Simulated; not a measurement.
Ligand exchange: C2H5FMg + C3H3F3 → C2H6Mg + C3H2F4

Species: C2H5FMg `C[CH2][Mg][F]`, singlet; C3H3F3 `C=C(F)C(F)F`, singlet; C2H6Mg `C[CH2][MgH]`, singlet; C3H2F4 (2,3,3,3-tetrafluoropropene) `C=C(F)C(F)(F)F`, singlet. The partners trade F for H: Mg–F and C–H bonds give way to Mg–H and C–F.

Shapes, held fixed at every level: PBE0-D4/def2-TZVP. Flexible molecules stand in one conformer, not always the lowest. Programs: an electronic-structure code. The zero-point and thermal change to 298 K, harmonic and unscaled (PBE0-D4/def2-TZVP), is -14.7 kJ/mol.

(1) Estimate ΔH(298 K) of this reaction.

Results:

(1) The highest level, CCSD(T)/def2-TZVPP, gives ΔH(298 K) = +198.6 kJ/mol; the levels span +174.5 to +201.6. The column of differences is taken from that level and isn't an error. No measured value is set beside it here. Correlated rows may include outer-core shells of Mg, which these sets cover unevenly.

| level | kind | ΔH(298 K) (kJ/mol) | less CCSD(T)/def2-TZVPP |
| --- | --- | --- | --- |
| HF/def2-TZVPP | Hartree–Fock | +191.6 | -7.0 |
| SPW92/def2-TZVPP | LDA | +174.5 | -24.1 |
| PBE-D4/def2-TZVPP | GGA | +193.9 | -4.7 |
| BHLYP-D4/def2-TZVPP | global hybrid | +201.6 | +3.0 |
| r2SCAN0-D4/def2-TZVPP | global hybrid | +193.9 | -4.7 |
| wB97M-V/def2-TZVPP | range-separated hybrid | +194.5 | -4.1 |
| CCSD/def2-TZVPP | coupled cluster or CI | +200.3 | +1.7 |
| CCSD(T)/def2-TZVPP | coupled cluster or CI | +198.6 | 0.0 |

Run times: 28 timed runs behind this (inputs of 9 atoms) took 0.95 s to 3.3 min of wall time each (median 3.4 s), on 2 to 4 threads of AMD EPYC 7R13 or Arm Neoverse V1 (where recorded), plus one NVIDIA H100 GPU for one of the runs. Some hosts and some GPUs were shared with other jobs. The program was a development build.
